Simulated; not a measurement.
All-electron atom: Ne III in [He] 2s2 2p3 3s1 (not the ground configuration). Calculated with a radial shooting solver on a logarithmic mesh with Libxc functionals: Dirac Kohn-Sham, OLYP, spin-unpolarised, spherical densities, finite nucleus; open shells fill j = l - 1/2 first; Fermi nuclear charge, rms radius 3.0055 fm.

Normalised radial functions P(r) = r R(r) (large component), r in bohr:

r          1s1/2
0.005656  0.3275
0.006326  0.3638
0.007132  0.4067
0.008042  0.4543
0.009067  0.5068
0.01014   0.5606
0.01143   0.6238
0.01289   0.6930
0.01454   0.7684
0.01626   0.8445
0.01833   0.9324
0.02067   1.0268
0.02312   1.1205
0.02607   1.2264
0.02939   1.3374
0.03314   1.4524
0.03706   1.5620
0.04179   1.6801
0.04712   1.7965
0.05312   1.9083
0.05942   2.0055
0.067     2.0982
0.07554   2.1749
0.08517   2.2311
0.09526   2.2609
0.1074    2.2645
0.1211    2.2352
0.1355    2.1759
0.1527    2.0770
0.1722    1.9425
0.1942    1.7756
0.2172    1.5955
0.2448    1.3842
0.2761    1.1635
0.3113    0.9443
0.3482    0.7504
0.3925    0.5624
0.4426    0.4014
0.495     0.2789
0.5582    0.1779
0.6293    0.1060
0.7096    0.0585
0.7936    0.0311
0.8948    0.0144
1.009     0.0060
1.138     0.0022
1.272     0.0008
1.435     0.0002
1.617     0.0000
1.824     0.0000
2.04      0.0000
2.3       0.0000
2.593     0.0000
2.9       0.0000
3.27      0.0000
3.687     0.0000
4.157     0.0000
4.65      0.0000
5.243     0.0000
5.911     0.0000
6.665     0.0000
7.455     0.0000
8.405     0.0000

1s1/2: eigenvalue -902.16 eV, 0 radial nodes, <r> = 0.158 bohr, 90 % of the charge inside 0.282 bohr.

Cost: the run behind this needed 0.07 s of wall time on one thread (processor not recorded).
